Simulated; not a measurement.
Numerical settings for the plutonium ion Pu+, [Rn] 5f6 7s1. Calculated with a radial shooting solver on a logarithmic mesh with Libxc functionals: scalar-relativistic Kohn-Sham, PBE, spin-polarised, spherical densities, finite nucleus; open shells are filled with parallel spins first (spin-orbit coupling, left out, can overturn this in heavy ions); Fermi nuclear charge, rms radius 5.8948 fm. The defaults (mesh step 0.008 in ln r, mesh end at 40 bohr or more with all orbitals vanishing there, Anderson mixing 0.5 over 9 steps, residual threshold near 1e-9 with the energy settled to 1e-9 hartree or 1e-11 of itself, here a cap of 72 iterations) give E = -29549.113 hartree and 5f at -9.166 eV in 15 iterations. Run on one thread of a shared host, so times are rough (Intel(R) Xeon(R) Platinum 8488C): 0.36 s of CPU time, 0.36 s wall, 15 iterations on 2398 mesh points. Changes against that run (0 stands for a change within the tolerance of the run):

| setting | iterations | converged | E (mhartree) | e(5f) (meV) | CPU (s) |
|---|---|---|---|---|---|
| mesh step in ln r 0.2 | 4 | no | diverged | - | 0.01 |
| mesh step in ln r 0.03 | 15 | yes | +0.0192 | -0.00275 | 0.11 |
| mesh step in ln r 0.003 | 16 | yes | 0 | 0 | 0.92 |
| residual threshold 1e-13 | 29 | yes | 0 | 0 | 0.47 |
| residual threshold 0.1 | 11 | yes | 0 | +0.421 | 0.29 |
| mixing 0.01 | 36 | yes | 0 | 0 | 0.78 |
| linear mixing, mixing 0.8 | 72 | no | +1.57e+04 | +7.58e+03 | 2.7 |
| linear mixing, mixing 0.5 | 30 | yes | 0 | 0 | 0.55 |
| mixing history 3 | 17 | yes | 0 | 0 | 0.36 |
| iteration cap 2 | 2 | no | -113 | -1.07e+04 | 0.08 |

No run marked as converged misses the energy by more than 1 mhartree. A mesh that ends early acts as a hard wall.
